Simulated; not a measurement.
Problem. The radium ion Ra49+, 39 electrons, occupied as [Kr] 4d3 (the NIST ground configuration). Calculated with a radial shooting solver on a logarithmic mesh with Libxc functionals: scalar-relativistic Kohn-Sham, SCAN, spin-polarised, spherical densities, finite nucleus; open shells are filled with parallel spins first (spin-orbit coupling, left out, can overturn this in heavy ions); meta-GGA in the generalised Kohn-Sham scheme; Fermi nuclear charge, rms radius 5.7211 fm. Some entries of the table are withheld. Estimate them.

orbital,occ.,eigenvalue (eV),<1/r> (bohr^-1),r(max) (bohr)
1s up,1,-106728.1,113.5,0.008783
1s down,1,-106727.8,113.5,0.008783
2s up,1,-21681.26,26.76,0.05161
2s down,1,-21677.50,26.76,0.05161
2p up,3,-18664.01,22.84,0.04362
2p down,3,-18660.35,22.85,0.04362
3s up,1,-7184.156,10.02,0.1450
3s down,1,-7181.808,10.02,0.1450
3p up,3,-6326.747,8.913,0.1463
3p down,3,-6323.946,8.915,0.1464
3d up,5,-5551.175,8.297,0.1193
3d down,5,-5546.914,8.297,0.1194
4s up,1,-3307.659,4.776,0.3099
4s down,1,-3292.248,4.773,0.3098
4p up,3,-2992.290,(1),0.3234
4p down,3,-2977.295,(2),0.3233
4d up,3,(3),4.067,0.3177

Solution. 
(1) 4p up <1/r> (bohr^-1): 4.357
(2) 4p down <1/r> (bohr^-1): 4.352
(3) 4d up eigenvalue (eV): -2682.079

The run behind this took 0.16 s on one thread (processor not recorded).
